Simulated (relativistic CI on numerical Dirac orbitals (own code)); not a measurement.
Energy levels of Pa LXXV

Calculated at this level of theory: Dirac-Coulomb-Breit CI, separate exchange-only KLI orbitals for each configuration, a model potential for QED, unscaled Slater integrals (own radial code, finite nucleus).

Configuration list (outside the closed core [Ne]): 3s²3p⁵, 3s²3p⁴3d, 3s3p⁶, 3s3p⁵3d, 3s3p⁴3d², 3p⁶3d, 3s²3p³3d4p, 3s²3p⁴4s, 3s3p⁴3d4s, 3p⁶4s, 3s²3p⁴4p, 3p⁶4p, 3s²3p³3d², 3s²3p²3d³, 3s3p³3d³, 3s²3p²3d²4s, 3s²3p²3d²4p. Double excitations out of closed p, d and f shells are left out; levels of such configurations are missing from the list, as are those of other unlisted configurations, and high levels can miss mixing partners.

The lowest level is 3s²3p⁵ ²P°3/2, with 99 % of that term; Hund's rules for 3s²3p⁵ give ²P° with J = 3/2, in agreement.

```
No.    Configuration  Term     J   E (eV)   %  Next component (%)  Landé g
  1           3s²3p⁵   ²P°   3/2     0.00  99                        1.312
  2        3p⁴(1D)3d    ²D   3/2   308.67  34               34 ⁴D    1.162
  3        3p⁴(3P)3d    ⁴D   5/2   317.77  33               27 ²F    1.142
  4        3p⁴(3P)3d    ⁴P   1/2   318.71  52               24 ²P    1.775
  5        3p⁴(3P)3d    ²F   7/2   320.21  37               29 ²G    1.088
  6        3p⁴(1S)3d    ²D   3/2   347.03  64               19 ⁴F    0.821
  7        3p⁴(1D)3d    ²F   7/2   516.66  49               41 ⁴D    1.237
  8        3p⁴(3P)3d    ⁴F   9/2   518.77  67               32 ²G    1.241
  9        3p⁴(3P)3d    ²P   1/2   530.79  62               21 ²S    1.089
 10        3p⁴(1S)3d    ²D   5/2   557.49  56               21 ⁴P    1.195
 11        3p⁴(3P)3d    ²P   3/2   566.36  44               33 ²D    1.195
 12        3p⁴(3P)3d    ²D   5/2   571.68  62               18 ⁴D    1.188
 13  3p³(2P°)3d²(3F)   ⁴F°   3/2   637.51  28              25 ²D°    0.884
 14        3s²3p³3d²   ²F°   5/2   646.38  24              23 ⁴F°    0.970
 15  3p³(2P°)3d²(3F)   ⁴D°   1/2   647.12  48              28 ²P°    0.209
 16  3p³(2P°)3d²(3F)   ²G°   7/2   647.53  26              21 ²F°    1.019
 17  3p³(2P°)3d²(1S)   ²P°   3/2   681.37  23              20 ²D°    1.337
 18  3p³(2P°)3d²(3F)   ⁴G°   9/2   841.17  33              16 ⁶F°    1.161
 19        3s²3p³3d²   ²F°   7/2   847.76  22              21 ⁴F°    1.195
 20  3p³(2P°)3d²(3F)   ⁴D°   3/2   862.46  34              19 ²D°    1.084
 21  3p³(2D°)3d²(3P)   ⁴P°   1/2   862.96  42              22 ²S°    1.619
 22  3p³(2P°)3d²(3F)   ²F°   5/2   863.16  24              18 ⁴D°    1.125
 23  3p³(2P°)3d²(3P)   ⁴D°   5/2   863.93  27              19 ⁴P°    1.358
 24  3p³(2P°)3d²(1G)   ²H°  11/2   864.50  41              32 ⁴G°    1.126
 25        3s²3p³3d²   ²F°   7/2   871.11  30              27 ²G°    1.093
 26  3p³(2P°)3d²(1G)   ²G°   7/2   887.07  23              21 ²F°    1.107
 27  3p³(2P°)3d²(3P)   ²D°   5/2   887.47  26              20 ⁴F°    1.175
 28  3p³(2P°)3d²(3P)   ²P°   3/2   892.34  23              17 ⁴P°    1.288
 29  3p³(2P°)3d²(1G)   ²G°   9/2   895.42  39              25 ²H°    1.068
 30  3p³(2P°)3d²(3P)   ²D°   3/2   904.02  25              25 ⁴F°    1.067
 31  3p³(2P°)3d²(1G)   ²F°   5/2   912.44  46              22 ²D°    0.931
 32  3p³(2P°)3d²(3P)   ²P°   1/2   915.93  48              36 ⁴D°    0.666
 33           3s²3p⁵   ²P°   1/2   964.37  99     1 3s²3p³3d² ²P°    0.635
 34   3p²(3P)3d³(2D)    ⁴F   3/2   988.07  33               25 ²D    0.742
 35  3p³(2P°)3d²(3F)   ⁴G°  11/2  1064.71  43              25 ²H°    1.204
 36  3p³(2P°)3d²(1D)   ²D°   5/2  1076.27  30              22 ²F°    1.207
 37  3p³(2P°)3d²(1D)   ²F°   7/2  1080.36  31              30 ⁴D°    1.223
 38  3p³(2P°)3d²(3F)   ⁴F°   9/2  1084.43  41              26 ²G°    1.204
 39  3p³(2P°)3d²(1D)   ²P°   1/2  1101.70  48              21 ⁴D°    0.962
 40  3p³(2P°)3d²(3F)   ²F°   7/2  1122.13  33              23 ⁴D°    1.169
 41  3p³(2P°)3d²(3F)   ²D°   5/2  1125.99  30              22 ²F°    1.151
 42  3p³(2P°)3d²(1S)   ²P°   3/2  1126.74  32              22 ²D°    1.276
 43  3p³(2P°)3d²(1S)   ²P°   3/2  1143.41  32              27 ²D°    1.251
 44   3p²(1S)3d³(4F)    ⁴F   5/2  1198.07  33               19 ⁶G    1.051
 45   3p²(1S)3d³(4P)    ⁴P   3/2  1206.40  19               17 ⁴F    1.141
```

Energies count from the lowest computed level; ° marks odd parity. Percentages are summed over parent terms; the parents shown are those of the largest component, closed shells are left out there.

The mean weight of the leading LS term, summed over parents, in these 45 levels is 40 %, and that of the leading jj configuration (from the same eigenvectors) 99 %, so jj coupling describes them better and the LS labels are nominal.

At this charge energies of transitions that change n are usually good to better than 1 %, and those within a shell (Δn = 0) to a few per cent.

LS names give the leading component of a level, which can be under half, so a name can repeat, a term be missing and a line seem to break the LS rules.

The calculation behind this needed 2.1 s (wall time) on one thread of Arm Neoverse N1. The host was shared with other jobs.
